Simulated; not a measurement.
Reactions of `CC1=CC(C(F)(F)F)=[O+][Ti-]([F])([F])([Cl])[O]1`.

Program: an electronic-structure code. Geometries: PBE0-D4/def2-TZVP. ΔE: electronic, gas phase. CBS: MP2 limit from def2 TZ/QZ plus the TZ coupled-cluster correction, frozen cores. Elements past krypton have def2 core potentials. For I, In, Ti outer-core shells are correlated without core-valence functions, which leaves a few kJ/mol of doubt a bond. Scalar relativity is left out up to krypton. Each species was taken in one conformer, which may not be the lowest.

```csv
reaction,CCSD/CBS(def2) (eV),CCSD(T)/CBS(def2) (eV)
`CC1=CC(C(F)(F)F)=[O+][Ti-]([F])([F])([Cl])[O]1` + `C[NH][In]([CH3])[Cl]` → `CC1=CC(C(F)(F)F)=[O+][Ti-]([F])([Cl])([Cl])[O]1` + `C[NH][In]([CH3])[F]`,0.93,0.85
`CC1=CC(C(F)(F)F)=[O+][Ti-]([F])([F])([Cl])[O]1` + `[CH3][Ti]([F])([F])[F]` → `[CH3][Ti]([F])([F])[Cl]` + `CC1=CC(C(F)(F)F)=[O+][Ti-]([F])([F])([F])[O]1`,-0.06,-0.04
`CC1=CC(C(F)(F)F)=[O+][Ti-]([F])([F])([Cl])[O]1` + `[OH][Ti]([OH])([OH])[I]` → `[F][Ti]([F])([Cl])[I]` + `CC1=CC(C(F)(F)F)=[O+][Ti-]([OH])([OH])([OH])[O]1`,0.20,0.15
`CC1=CC(C(F)(F)F)=[O+][Ti-]([F])([F])([Cl])[O]1` + `FC[SiH2][SiH3]` → `CC1=CC(C(F)(F)F)=[O+][Ti-]([F])([F])([F])[O]1` + `[SiH3][SiH2]CCl`,-0.66,-0.62
`CC1=CC(C(F)(F)F)=[O+][Ti-]([F])([F])([Cl])[O]1` + `O[SiH2]C=S` → `CC1=CC(C(F)(F)F)=[O+][Ti-]([OH])([F])([Cl])[O]1` + `F[SiH2]C=S`,0.02,0.02
```

Largest T1 diagnostic: 0.023, for `[F][Ti]([F])([Cl])[I]`.

Wall times of runs on species here (5 to 21 atoms): PBE0-D4/def2-TZVP relaxation (15 runs), 11 to 71 s each on 2 to 11 threads, plus one NVIDIA H100 GPU for 8 of the runs; PBE0-D4/def2-TZVP vibrational analysis (7 runs), 44 s to 2.2 min each on 2 to 4 threads, plus one NVIDIA H100 GPU for 2 of the runs. They ran on various AMD EPYC, Arm Neoverse and Intel Xeon processors (where recorded). Some hosts and some GPUs were shared, and the program was a development build.
